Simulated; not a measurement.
The numbers below are computed, except where a source is named.
Neutral dubnium inside a hard spherical wall (all orbitals vanish at R), configuration held at [Rn] 5f14 6d3 7s2 and not refilled when levels cross. Level of theory: scalar-relativistic Kohn-Sham, PBE, spin-polarised, spherical densities, point nucleus; open shells are filled with parallel spins first (spin-orbit coupling, left out, can overturn this in heavy ions) (a radial shooting solver on a logarithmic mesh with Libxc functionals). Eigenvalues in eV for spin up, with the zero of energy where the potential of the charges vanishes at infinity; a dash marks a level that is unbound or too diffuse for the functional's potential to be trusted. A positive occupied level is held by the wall or, in an anion where self-interaction has pushed it up, behind a barrier. The pressure on the wall is -dE/dV.

| R (bohr) | E (hartree) | kinetic (hartree) | e(6p) | e(5f) | e(7s) | e(6d) | e(7p, empty) | e(7d, empty) | pressure (GPa) |
|---|---|---|---|---|---|---|---|---|---|
| free | -39519.6639 | 50229.151 | -37.120 | -23.299 | -6.913 | -3.432 | -1.403 | - | 0 |
| 12 | -39519.6639 | 50229.152 | -37.112 | -23.290 | -6.907 | -3.425 | -1.357 | 1.857 | 0.00109 |
| 10 | -39519.6634 | 50229.157 | -37.069 | -23.246 | -6.876 | -3.388 | -1.224 | 2.871 | 0.0152 |
| 5 | -39519.4668 | 50230.263 | -33.446 | -19.402 | -3.361 | -0.001 | 5.795 | 20.206 | 22.7 |
| 3.5 | -39518.2410 | 50235.646 | -25.555 | -10.495 | 10.406 | 9.663 | 28.841 | 57.552 | 399 |
| 2.5 | -39511.9308 | 50262.206 | -5.289 | 11.556 | 61.518 | 38.769 | 101.67 | 153.74 | 5720 |
| 2 | -39496.7481 | 50321.841 | 30.507 | 44.096 | 155.13 | 89.337 | 220.22 | 295.46 | 32000 |

Run times: 7 timed runs behind this needed 0.36 to 0.44 s of wall time each (median 0.39 s), on one thread (processor not recorded).
